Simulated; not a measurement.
Q: The mean radii <r> (bohr) of the occupied orbitals of an atom or ion are listed with their occupations. Calculated with a radial shooting solver on a logarithmic mesh with Libxc functionals: Dirac Kohn-Sham, BLYP, spin-unpolarised, spherical densities, point nucleus.

orbital      occ.      <r>
1s1/2           2  0.01528
2s1/2           2  0.06355
2p1/2           2  0.05195
2p3/2           4  0.06125
3s1/2           2   0.1652
3p1/2           2   0.1559
3p3/2           4   0.1728
3d3/2           4   0.1498
3d5/2           6   0.1548
4s1/2           2   0.3630
4p1/2           2   0.3632
4p3/2           4   0.3983
4d3/2           4   0.4000
4d5/2           6   0.4110
4f5/2           6   0.4148
4f7/2           8   0.4206
5s1/2           2   0.7883
5p1/2           2   0.8333
5p3/2           4   0.9181
5d3/2           4    1.088
5d5/2           6    1.122
6s1/2           1    1.806
6p1/2    0.333333    2.028
6p3/2    0.666667    2.220
5f5/2    0.428571    2.266
5f7/2    0.571429    2.296

Name the element and its charge. Open shells, if any, are shared by 2j + 1.

A: Z = 85, astatine, charge +4: At4+ in [Xe] 4f14 5d10 6s1 6p1 5f1. The 1s radius gives Z: for a bare nucleus <r> = (2 gamma + 1)/(2Z) with gamma = sqrt(1 - (Z/c)^2), 0.01511 bohr for Z = 85, and screening makes it slightly larger (0.01528 here). The occupations add up to 81, and the charge is Z minus that.

The run behind this needed 0.2 s (wall time) on one thread of Arm Neoverse V2. The host was shared, so the time is rough.
